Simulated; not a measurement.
Consider the hydrogenolysis of the In–N bond: `CC(C)(C)[NH][In]([F])[F]` + H₂ → `[F][InH][F]` + `CC(C)(C)N`.

Gas-phase electronic energies from the program, PBE0-D4/def2-TZVP geometries. CCSD(T)/CBS is the MP2 limit (def2-TZVPP, def2-QZVPP) plus CCSD(T) − MP2 in def2-TZVPP, frozen cores. This one scheme is used for every species. DFT in def2-TZVPP. Elements past krypton have def2 core potentials. For In outer-core shells are correlated without core-valence functions, which leaves a few kJ/mol of doubt a bond. One conformer a species, not always the lowest.

```csv
species,BLYP-D4 energy (Eh)
`CC(C)(C)[NH][In]([F])[F]`,-603.12818
H₂,-1.16977
`[F][InH][F]`,-390.51329
`CC(C)(C)N`,-213.78865
```

Q: Work out ΔE.

A: ΔE = (-390.51329) + (-213.78865) − (-603.12818) − (-1.16977) = -0.00399 Eh = -2.5 kcal/mol. CCSD(T)/CBS gives -1.8 kcal/mol.

Largest T1 diagnostic among the species: 0.017.

In def2-TZVPP, CCSD(T) changes the Hartree–Fock value by +9.9 kcal/mol (the triples alone add +2.1 kcal/mol) and MP2 changes it by +12.5 kcal/mol. Leaving LDA and LC-ωPBE aside and taking each functional with its dispersion term where it has one, the values, not all of them listed here, spread over 4.8 kcal/mol, from B97M-V to BLYP-D4. LDA lies +0.9 kcal/mol from PBE without D4. At CCSD(T), def2-SVP lies −1.7 kcal/mol from the extrapolated value and def2-TZVPP −1.3 kcal/mol.

Wall-clock times of runs on species here (2 to 16 atoms): CCSD(T)/def2-QZVPP single point, 0.15 s on 2 threads; PBE0-D4/def2-TZVP vibrational analysis (3 runs), 0.15 s to 5.1 min each on 2 to 4 threads. The processor wasn't recorded. The program was a development build.
